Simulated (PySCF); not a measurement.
C4H11Al, singlet, geometry from GFN2-xTB (such geometries of metal compounds can be far from the true shape); BHANDHLYP/6-31G in PySCF.

This input is right and runs as meant.

Here is a job for PySCF.
```python
from pyscf import gto, scf, dft

mol = gto.M(
    atom='''
Al   -1.41192386    1.70906599    0.96838008
H    -1.43186641    2.30223492    2.40113179
H    -2.02285938    2.65102295   -0.10132588
C    -0.61147894   -0.05883255    0.51296652
C     0.80971534    0.12105695   -0.06564121
C     1.49330623   -1.19817963   -0.43503184
C     0.85347629   -1.89236746   -1.63218390
H    -0.54209409   -0.73166408    1.38374958
H    -1.21668506   -0.60374595   -0.22857445
H     0.76392517    0.76077524   -0.95357808
H     1.43045346    0.64141605    0.67220021
H     2.54183083   -0.99347916   -0.66749635
H     1.47237059   -1.86820281    0.42822732
H     0.83473568   -1.22591116   -2.49212019
H    -0.16606661   -2.19937723   -1.41254032
H     1.42115263   -2.78099061   -1.89927218
''',
    basis='6-31g',
    verbose=4,
)

mf = dft.RKS(mol)
mf.xc = 'bhandhlyp'
mf.kernel()
```

It converges to -401.26653 Eh.

Edit:
```diff
 mf = dft.RKS(mol)
-mf.xc = 'bhandhlyp'
+mf.xc = '50*HF + 0.5*B88, LYP'
 mf.kernel()
```

Task: What does the program do after this edit?

Result: Exact exchange was typed in per cent. The run doesn't converge: `SCF not converged.`.

Edit:
```diff
 mf = dft.RKS(mol)
-mf.xc = 'bhandhlyp'
+mf.xc = '0.5*HF + B88, LYP'
 mf.kernel()
```

Task: What does the program do after this edit?

Result: The exchange weights add up to more than one. The run ends without an error, but with the wrong result: -422.85090 Eh against -401.26653 Eh for the correct input (-21.58 Eh). Signs: functional in use 0.5*HF + B88, LYP in place of bhandhlyp.
